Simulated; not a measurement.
Valence configurations of Bk IV (all share [Rn]). Calculated with a radial shooting solver on a logarithmic mesh with Libxc functionals: scalar-relativistic Kohn-Sham, PBE, spin-polarised, spherical densities, point nucleus; open shells are filled with parallel spins first (spin-orbit coupling, left out, can overturn this in heavy ions). Order these by energy: 5f6 6d1 7p1; 5f8; 5f7 6d1; 5f7 7p1; 5f6 7s1 7p1; 5f6 6d1 7s1; 5f7.5 6d0.5; 5f6.5 6d0.5 7s1; 5f7 7s1; 5f7.5 7p0.5.

Answer. From the lowest, in eV above it: 5f8 0.000; 5f7.5 6d0.5 3.202; 5f7.5 7p0.5 6.828; 5f7 6d1 6.853; 5f7 7s1 7.457; 5f6.5 6d0.5 7s1 14.316; 5f7 7p1 14.839; 5f6 6d1 7s1 21.872; 5f6 6d1 7p1 29.674; 5f6 7s1 7p1 31.441. NIST lists [Rn] 5f8 as the ground configuration; this level of theory agrees among the configurations tried. The energies are those of spherical high-spin densities, not of single terms.

Cost: 10 timed runs behind this took 0.38 to 0.39 s of wall time each (median 0.39 s), on one thread (processor not recorded).
